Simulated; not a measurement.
Reactions of `BO[SiH2]N`.

Isolated molecules relaxed with PBE0-D4/def2-TZVP; ΔE leaves out vibrations. CBS: MP2 limit from def2 TZ/QZ plus the TZ coupled-cluster correction, frozen cores. This one scheme is used for every species. DFT in def2-TZVPP. For Ge outer-core shells are correlated without core-valence functions, which leaves a few kJ/mol of doubt a bond. Scalar relativity is left out up to krypton. Each species was taken in one conformer, which may not be the lowest.

```tsv
reaction	MP2/CBS(def2) (eV)	r2SCAN-D4 (eV)	PBE0-D4 (eV)	CCSD/CBS(def2) (eV)	CCSD(T)/CBS(def2) (eV)
`BO[SiH2]N` + `N[SiH](F)S` → `N[SiH2]S[SiH](N)F` + `BO`	0.26	0.24	0.17	0.36	0.30
`BO[SiH2]N` + `N[SiH](N)Cl` → `N[SiH2]N[SiH](N)Cl` + `BO`	0.30	0.29	0.24	0.33	0.30
`BO[SiH2]N` + `N=C(F)S` → `N=C(F)S[SiH2]N` + `BO`	0.35	0.34	0.28	0.42	0.38
`BO[SiH2]N` + `N[SiH2]S` → `N[SiH2]S[SiH2]N` + `BO`	0.19	0.19	0.11	0.30	0.24
`BO[SiH2]N` + `CS[Si]O` → `BO[SiH2]SC` + `N[Si]O`	0.06	0.08	0.07	0.05	0.06
`BO[SiH2]N` + `[NH2][GeH2][OH]` → `N[SiH2][O][GeH2][NH2]` + `BO`	-0.30	-0.31	-0.32	-0.28	-0.30
`BO[SiH2]N` + `C[SiH2]O` → `C[SiH2]O[SiH2]N` + `BO`	-0.26	-0.27	-0.27	-0.26	-0.26
```

Largest T1 diagnostic: 0.014, for `CS[Si]O`.

Wall times of runs on species here: PBE0-D4/def2-TZVP vibrational analysis (10 runs), 13 s to 6.3 min each. They ran on 2 to 4 threads of various AMD EPYC and Arm Neoverse processors (where recorded). Some shared hosts; development build.
